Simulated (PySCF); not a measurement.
Compound: Ru(AsH3)2(CO)3, C3H6As2O3Ru (singlet state).
Bonds: Ru1–As2, Ru1–As6, Ru1–C10, Ru1–C12, Ru1–C14, C10–O11, C12–O13, C14–O15. Hydrogens: H3, H4, H5 on As2; H7, H8, H9 on As6.

Method: PBE0-D3(BJ)/def2-SVP geometry optimisation, gas phase, def2 core potentials past Kr in PySCF 2.14.0; density fitting, grid level 1; the optimiser is geomeTRIC in internal coordinates, started from a GFN2-xTB structure with every atom displaced at random (about 0.03 Å).

Step 0: E = -133569.0954 eV
```
atom  x, y, z in Å  |  force x, y, z in eV/Å
Ru1     0.0613   -0.0724    0.0081   -2.893   2.529  -0.153
As2    -0.0294   -0.0313    2.3305    0.687  -0.968   1.122
H3      0.6941    0.9340    3.1632    0.693   1.014   0.172
H4      0.5430   -1.1680    3.1543   -0.135  -0.263  -0.170
H5     -1.2472    0.1335    3.1438   -0.969  -0.051   0.081
As6    -0.0180    0.0165   -2.3534    1.654  -0.358  -0.927
H7      0.6690   -1.0613   -3.1804   -0.062  -0.126   0.227
H8      0.6331    1.1024   -3.2039   -0.085   0.156   0.453
H9     -1.2446   -0.0188   -3.1319   -1.285  -0.001  -0.403
C10     1.9137    0.0065    0.0183   -1.315  -0.594  -0.137
O11     3.0455    0.0191   -0.0005    2.669   0.215   0.031
C12    -0.9181    1.6850    0.0278   -3.254   4.609  -0.363
O13    -1.5823    2.7167   -0.0026    3.875  -5.821   0.227
C14    -1.0093   -1.6492    0.0274   -0.042  -1.953  -0.181
O15    -1.5435   -2.6886    0.0433    0.462   1.612   0.020
```

Step 1: E = -133569.8667 eV
```
atom  x, y, z in Å  |  force x, y, z in eV/Å
Ru1     0.0056   -0.0082    0.0203   -0.216   0.265  -0.306
As2     0.0137   -0.0432    2.4332    0.117   0.172   0.426
H3      0.8029    1.0066    3.2134   -0.120  -0.103  -0.241
H4      0.5784   -1.2311    3.1940   -0.087   0.007  -0.163
H5     -1.2732    0.0945    3.2332    0.078  -0.038  -0.175
As6    -0.0146    0.0215   -2.3957    0.142  -0.230  -0.335
H7      0.6739   -1.0828   -3.1777   -0.060  -0.017   0.128
H8      0.6310    1.1532   -3.1662   -0.044   0.094   0.135
H9     -1.3258   -0.0082   -3.1707    0.127   0.026   0.224
C10     1.9211    0.0024    0.0503   -0.325  -0.130  -0.057
O11     3.0717    0.0080    0.0573    0.284   0.044   0.016
C12    -0.9545    1.6478   -0.0659    0.066  -0.207   0.316
O13    -1.5727    2.6134   -0.1459   -0.117   0.293  -0.072
C14    -1.0179   -1.6185   -0.0136    0.243  -0.413   0.153
O15    -1.5722   -2.6316   -0.0219   -0.089   0.237  -0.049
```

**Question.** Estimate the geometry and energy of step 2. (The exact step hangs on the optimiser's Hessian estimate; all steps are aligned on step 1, rigid shifts and turns removed.)

**Answer.** E = -133569.9113 eV, largest force 0.450 eV/Å
```
atom  x, y, z in Å  |  force x, y, z in eV/Å
Ru1     0.0103   -0.0094    0.0034   -0.128   0.116   0.144
As2    -0.0011   -0.0250    2.4095    0.090   0.066   0.151
H3      0.7758    1.0385    3.1615   -0.043  -0.035  -0.066
H4      0.5456   -1.2192    3.1592   -0.017  -0.030  -0.029
H5     -1.3051    0.1100    3.1683    0.025  -0.006  -0.070
As6     0.0055    0.0057   -2.4028    0.023  -0.033  -0.076
H7      0.6883   -1.1062   -3.1687   -0.011  -0.018   0.038
H8      0.6403    1.1610   -3.1435   -0.019   0.026   0.022
H9     -1.3146   -0.0194   -3.1457    0.046   0.010   0.048
C10     1.9271   -0.0093    0.0148   -0.047  -0.023  -0.075
O11     3.0806    0.0000    0.0139   -0.026  -0.001   0.024
C12    -0.9549    1.6474    0.0066    0.196  -0.389  -0.111
O13    -1.5655    2.6200   -0.0286   -0.186   0.380   0.040
C14    -0.9946   -1.6358   -0.0017    0.203  -0.061  -0.048
O15    -1.5705   -2.6345   -0.0022   -0.105  -0.004   0.009
```

The energy changes by -0.0447 eV. The first-order estimate −F·Δx gives -0.0757 eV and the mean of the old and new forces, exact on a quadratic surface, -0.0430 eV. The step makes an angle of 73° with the force vector and moves no atom by more than 0.118 Å.

What follows is the cost of the whole optimisation. Hardware: an Arm Neoverse V1 with one thread, on a shared host. Cost: 5.5 min wall, 1.3 GiB resident at most.
